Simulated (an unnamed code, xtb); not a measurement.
Ranking isomers of C3H10ClNSi2

4 gas-phase structures of C3H10ClNSi2, from a drawn sample of its isomers (lower ones may exist). Each was relaxed with GFN2-xTB; where two conformers were screened, the lower at r2SCAN-D4/def2-SVP is listed:

A. `CN1C[Si@H](Cl)C[SiH2]1`, a singlet
B. `N[Si@H]([SiH2]Cl)C1CC1`, a singlet
C. `C=C[SiH2]N(C)[SiH2]Cl`, a singlet
D. `Cl[SiH2][SiH2]NC1CC1`, a singlet

**Question.** Which do you expect lowest at r2SCAN-D4/def2-SVP, and how would the others follow?

**Answer.** Calculated order at r2SCAN-D4/def2-SVP: A (0.000), C (0.546), B (0.950), D (1.633) eV.

Energies above the lowest of each column, in eV; the last columns are at B3LYP/def2-SVP geometries and were run for some of them only (a dash: not run or not comparable):

| structure | GFN2-xTB | HF/STO-3G | r2SCAN-D4/def2-SVP | B3LYP/def2-SVP | CCSD(T)/def2-SVP + ΔMP2/def2-TZVPP |
| --- | --- | --- | --- | --- | --- |
| A | 0.000 | 0.000 | 0.000 | 0.000 | 0.000 |
| C | 0.242 | 1.784 | 0.546 | 0.316 | 0.243 |
| B | 0.933 | 1.823 | 0.950 | 0.875 | 0.861 |
| D | 0.619 | 2.258 | 1.633 | – | – |

Every level run on A puts it lowest or level with the lowest. Some further structures that were screened fall inside this span and aren't listed. Flexible structures stand in one conformer each, not always the lowest. Frequencies (GFN2-xTB) were run for A, B, C alone. ΔMP2 is the change of the MP2 energy from the smaller to the larger basis.

Over these structures GFN2-xTB departs from r2SCAN-D4/def2-SVP by 0.340 eV on average once a common shift is removed. The r2SCAN-D4/def2-SVP energy: about 3.1 s on a shared host (unnamed code, xtb 6.7.1).
